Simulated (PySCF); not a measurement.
Mean harmonic wavenumber (cm⁻¹) of eight boron compounds: PBE-D3(BJ) beside B3LYP-D3(BJ), computed with PySCF for isolated molecules in the bases named; differences from unrounded values. The eight are the first of their class met in an unordered collection, after screening for sound electronic states; none was chosen by its value. Each level has its own optimised geometry.

```tsv
molecule	basis	B3LYP-D3(BJ)	PBE-D3(BJ)	difference
C3H8BNO, SMILES C[C@@H]1CB(N)O1	def2-SVP	1434	1397	-37
B(Br)2(NH2) (BBr2H2N), SMILES NB(Br)Br	def2-SVP	1196	1166	-30
B(Br)(Et)(OH) (C2H6BBrO), SMILES CCB(O)Br	def2-SVP	1385	1350	-36
C3H7B, SMILES C=CBC	def2-SVP	1476	1436	-40
borazine (B₃H₆N₃), SMILES B1NBNBN1	def2-SVP	1366	1332	-34
B(Cl)2(Me)(OH2) (CH₅BCl₂O), SMILES CB(Cl)Cl.O (of its parts, which are bonded in the computed structure), neutral, multiplicity 1	def2-SVP	1264	1232	-32
B(Me)(OMe)(SH) (C₂H₇BOS), SMILES CB(OC)S	def2-SVP	1364	1328	-36
B(H)2(Cl)(HNMe2) (C₂H₉BClN), SMILES BCl.CNC (of its parts, which are bonded in the computed structure), neutral, multiplicity 1	def2-SVP	1467	1428	-40
```

PBE-D3(BJ) lies below B3LYP-D3(BJ) in 8 and above it in 0 of the eight; the mean signed difference is -36 and the largest -40 cm⁻¹.
